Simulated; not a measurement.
Neutral francium, [Rn] 7s1. All-electron calculation, non-relativistic Kohn-Sham, PBE, spin-polarised, spherical densities, point nucleus. Program: a radial shooting solver on a logarithmic mesh with Libxc functionals. Every spin shell is full or empty, so the densities are truly spherical. Functionals are evaluated on that one density, not self-consistently. Rank these orbital-free kinetic functionals by their error against the exact value of the orbitals, and give that value: Thomas-Fermi, von Weizsacker, TF + vW, TF + vW/9, TF + vW/5, LC94, APBEK, revAPBEK, Perdew 92, Thakkar, Pearson, LKT, PG1, DePristo-Kress, Ernzerhof.

Answer. Exact: 22474.8 hartree. From best to worst, with 100 (|E| - |E exact|)/|E exact| (equal figures are ties): LC94 +0.04, APBEK +0.06, DePristo-Kress -0.18, revAPBEK +0.19, Ernzerhof -0.45, Perdew 92 -0.65, TF + vW/9 -0.65, Thakkar -0.79, Pearson -0.80, TF + vW/5 +2.41, Thomas-Fermi -4.48, PG1 +12.02, LKT +15.43, TF + vW +29.93, von Weizsacker -65.59.

The calculation behind this took 0.44 s of wall time on one thread (processor not recorded).
